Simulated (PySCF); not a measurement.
Species: C10H9BrO.
SMILES with atom numbers: `[CH3:1][C:2](=[O:3])/[CH:4]=[C:5]1/[CH:6]=[CH:7][CH:8]=[C:9]([Br:10])[CH:11]=[CH:12]1` (hydrogens: H13, H14, H15 on C1; H16 on C4; H17 on C6; H18 on C7; H19 on C8; H20 on C11; H21 on C12)

A GFN2-xTB structure was refined with PBE0-D3(BJ)/def2-SVP geometry optimisation, gas phase (PySCF). Its GFN2-xTB values:

```
 coordinate  GFN2-xTB
     C1–H13   1.088 Å
      C2–C4   1.451 Å
      C4=C5   1.370 Å
     C4–H16   1.082 Å
     C5–C12   1.444 Å
      C6–C7   1.351 Å
     C6–H17   1.084 Å
      C7–C8   1.425 Å
     C7–H18   1.083 Å
      C8–C9   1.353 Å
     C8–H19   1.082 Å
    C9–Br10   1.916 Å
     C9–C11   1.428 Å
    C11–C12   1.348 Å
    C11–H20   1.083 Å
    C12–H21   1.083 Å
   C1–C2–O3    120.8°
   C1–C2–C4    113.6°
   O3–C2–C4    125.6°
  C4–C5–C12    120.3°
   C6–C7–C8    129.8°
 C8–C9–Br10    116.7°
  C8–C9–C11    129.0°
 C9–C11–C12    128.7°
C1–C2–C4–C5      178°
```

Question: How do these coordinates change at the PBE0-D3(BJ)/def2-SVP level?

Answer: 
```csv
coordinate,PBE0-D3(BJ)/def2-SVP (Å or °),change
C9–Br10,1.894,-0.022
C1–H13,1.102,+0.014
C2–C4,1.464,+0.013
C4–H16,1.094,+0.012
C7–H18,1.094,+0.011
C9–C11,1.439,+0.011
C6–H17,1.095,+0.011
C11–C12,1.359,+0.011
C5–C12,1.454,+0.010
C11–H20,1.093,+0.010
C8–H19,1.092,+0.010
C12–H21,1.093,+0.010
C6–C7,1.360,+0.009
C8–C9,1.361,+0.008
C4=C5,1.378,+0.008
C7–C8,1.432,+0.007
C1–C2–C4,115.0,+1.4
C9–C11–C12,130.0,+1.3
C6–C7–C8,131.0,+1.2
C8–C9–C11,128.2,-0.8
C1–C2–O3,120.1,-0.7
C8–C9–Br10,117.4,+0.7
O3–C2–C4,124.9,-0.7
C4–C5–C12,120.7,+0.4
C1–C2–C4–C5,180,+2
```

The energy falls by 1.5 kcal/mol over 9 energy and gradient evaluations, the largest force component goes from 0.0125 to 2.8e-04 Eh/bohr, and the atoms move by 0.133 Å rms after alignment. The bond that changes most is C9–Br10 (fully substituted alkene carbon to vinyl bromine), which shortens by 0.022 Å. Bonds longer at the end by more than 0.005 Å: 17 of 21; shorter: 1. Among the dihedrals that turn most is C12–C5–C6–C7, from 13° to 2°. Rotational constants go from 1806, 268.5, 234.9 to 1831, 263.4, 230.6 MHz.

The run used 231 basis functions and 74 SCF cycles in all.

No PBE0-D3(BJ)/def2-SVP frequencies stand behind this structure, so it isn't proved a minimum. The numbers are those of one conformer.

Run time: the PBE0-D3(BJ)/def2-SVP geometry optimisation behind this (21 atoms in its input) needed 9.8 min (wall time) on one thread of Intel Xeon at 2.7 GHz, with a peak memory of 1.4 GiB. The host was shared, so the time is rough.
